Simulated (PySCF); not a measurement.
# From computed data to an observable: chemical shift, span and skew from a shielding tensor

B(H)2(F)(HNMe2) (C₂H₉BFN), SMILES BF.CNC (of its parts, which are bonded in the computed structure), neutral, multiplicity 1. Atoms are numbered in the order given.

```xyz
14

B     -0.5463    -0.6235    -0.9041
H      0.4238    -1.3282    -1.2198
H     -1.5733    -1.2395    -0.5859
F     -0.7811     0.4611    -1.7659
C      1.1028     0.9664     0.3210
N     -0.0675     0.0865     0.5288
C      0.1436    -0.9189     1.5879
H      1.3607     1.5275     1.2422
H      1.9579     0.3348     0.0142
H      0.8650     1.6586    -0.5063
H     -0.8700     0.6790     0.7932
H      0.4301    -0.4434     2.5475
H      0.9466    -1.6056     1.2604
H     -0.7850    -1.5051     1.7130
```

Coordinates come from a PBE-D3(BJ)/def2-SVP optimisation. The structure was generated by enumeration; whether it is a known compound was not checked.

GIAO shieldings from KT2/pcSseg-1 in PySCF, non-relativistic, no solvent. The symmetric part of the tensor of N6 has the principal values 175.9, 188.4, 208.5 ppm. The same nucleus in NH3 has σ = 266.2 ppm at this level (PySCF, at its B3LYP-D3(BJ)/def2-TZVP geometry).

Task: Work out the isotropic shielding, the ¹⁵N shift against NH3, the span and the skew.

Result: 
σ(iso) = (σ11 + σ22 + σ33)/3 = 190.9 ppm. δ = σ(ref) − σ(iso) = 266.2 − (190.9) = 75.3 ppm.
Span Ω = σ33 − σ11 = 32.6 ppm. Skew κ = 3(σ(iso) − σ22)/Ω = 0.23. Tumbling in solution averages the tensor to δ; in a static solid the shielding alone would spread this spin-1/2 line over Ω.
